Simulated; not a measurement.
All-electron atom: neutral darmstadtium in [Rn] 5f14 6d8.5 7s1.5 (fractional occupations, a model configuration).

Calculated with a radial shooting solver on a logarithmic mesh with Libxc functionals: scalar-relativistic Kohn-Sham, PBEsol, spin-polarised, spherical densities, point nucleus; open shells are filled with parallel spins first (spin-orbit coupling, left out, can overturn this in heavy ions).

Energy parts (eV):
part                       energy
total                 -1218842.07
kinetic                1614188.90
electron-nucleus      -3251448.62
Hartree                 436135.41
exchange-correlation    -17717.78

Orbitals (lengths in bohr, moments of r in powers of bohr; <r^-3> diverges for s and p1/2):
| orbital | occ. | eigenvalue (eV) | <r^2> | <r^-3> |
|---|---|---|---|---|
| 1s up | 1 | -184175.4 | 0.0001480 | - |
| 1s down | 1 | -184175.4 | 0.0001480 | - |
| 2s up | 1 | -37164.25 | 0.002161 | - |
| 2s down | 1 | -37164.20 | 0.002161 | - |
| 2p up | 3 | -28078.37 | 0.002233 | 106700 |
| 2p down | 3 | -28078.33 | 0.002233 | 106700 |
| 3s up | 1 | -9897.642 | 0.01407 | - |
| 3s down | 1 | -9897.619 | 0.01407 | - |
| 3p up | 3 | -7472.537 | 0.01680 | 27860 |
| 3p down | 3 | -7472.514 | 0.01680 | 27860 |
| 3d up | 5 | -5984.475 | 0.01432 | 2503 |
| 3d down | 5 | -5984.439 | 0.01432 | 2503 |
| 4s up | 1 | -2791.333 | 0.06300 | - |
| 4s down | 1 | -2791.290 | 0.06300 | - |
| 4p up | 3 | -2008.285 | 0.07960 | 8018 |
| 4p down | 3 | -2008.244 | 0.07960 | 8018 |
| 4d up | 5 | -1441.909 | 0.08586 | 677.6 |
| 4d down | 5 | -1441.862 | 0.08586 | 677.6 |
| 4f up | 7 | -907.7475 | 0.07807 | 158.8 |
| 4f down | 7 | -907.7030 | 0.07807 | 158.9 |
| 5s up | 1 | -706.0738 | 0.2450 | - |
| 5s down | 1 | -705.9797 | 0.2450 | - |
| 5p up | 3 | -447.5001 | 0.3295 | 2257 |
| 5p down | 3 | -447.4138 | 0.3295 | 2257 |
| 5d up | 5 | -243.3412 | 0.4269 | 166.8 |
| 5d down | 5 | -243.2502 | 0.4267 | 166.8 |
| 6s up | 1 | -120.3794 | 1.050 | - |
| 6s down | 1 | -120.0294 | 1.047 | - |
| 5f up | 7 | -56.3626 | 0.6624 | 27.21 |
| 5f down | 7 | -56.1878 | 0.6599 | 27.27 |
| 6p up | 3 | -53.6433 | 1.697 | 421.2 |
| 6p down | 3 | -52.9742 | 1.687 | 425.0 |
| 7s up | 1 | -8.7963 | 7.598 | - |
| 7s down | 0.5 | -7.8970 | 7.880 | - |
| 6d up | 5 | -6.5804 | 4.331 | 15.26 |
| 6d down | 3.5 | -5.6214 | 4.425 | 15.30 |

The highest occupied level is 6d down at -5.621 eV. Summed over all electrons, <r^2> = 79.77 bohr^2, which gives a Langevin (diamagnetic) susceptibility term of -63.2 x 10^-6 cm^3/mol. Spin moment in Bohr magnetons: 2.

Timing: the calculation behind this took 0.43 s of wall time on one thread (processor not recorded).
